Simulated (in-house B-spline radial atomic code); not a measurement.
RPA and G0W0 on PBE0: Rf4+

Configuration [Rn] 5f14, mean-field start PBE0. Computed with a B-spline radial code for spherical atoms: all electrons, scalar-relativistic (spin-free one-electron X2C), finite nucleus, each spin shell either full or empty, empty states to l = 9 with an (l + 1/2)⁻⁴ tail; G0W0 by contour deformation at full frequency.

Without the two-electron picture change, the correlation of inner shells comes somewhat too large for so heavy an element.

Command:
```bash
python run_gw.py task.json out
```
Settings (radii: box in bohr, nucleus in fm):
```
Z                        104
electrons                100
configuration            [Rn] 5f14
hamiltonian              x2c
method                   pbe0
lmax                     9
rms_radius               5.95324
spin_polarised           False
box_radius               11.96
intervals                67
```

Run time, properties included: 4.3 s on 1 thread of Intel(R) Xeon(R) 6975P-C (shared host).

Energies (hartree):

```json
{"term": "mean-field total", "value": "-38525.29082"}
{"term": "Hartree-Fock functional on these orbitals", "value": "-38514.13123"}
{"term": "direct second order", "value": "-11.094"}
{"term": "second-order exchange", "value": "2.6651"}
{"term": "SOSEX correction", "value": "2.5061"}
```

Question: What is the RPA correlation energy, and what remains with SOSEX?

Answer: RPA gives -9.7068 hartree (-2.64 eV per electron); RPA + SOSEX gives -7.2007, and the second-order doubles -8.4289 hartree (no singles). RPA lacks exchange-type terms and so overcorrelates at short range.

Quasi-particle levels (eV):

```tsv
level	occupied	mean field	Σx - vxc	Σc	QP weight	G0W0
5f	yes	-58.80	-7.71	?	?	?
6p	yes	-74.23	-5.67	-0.70	0.955	-80.60
7s	no	-34.54	4.26	-1.58	0.982	-31.86
```

G0W0 = mean field + (Σx - vxc) + Σc, with Σc (partial-wave tail included) taken at the quasi-particle energy. Only the outer levels were computed. Levels of low weight are left out.

Question: Where does G0W0 put 5f?

Answer: At -65.37 eV, with Σc = 1.14 eV and a quasi-particle weight of 0.939. The tabulated removal energy is 64 ± 1.9 eV (NIST, tabulated theory); the calculation leaves out spin-orbit coupling, Breit and QED terms, and what these don't explain is the method's own error.
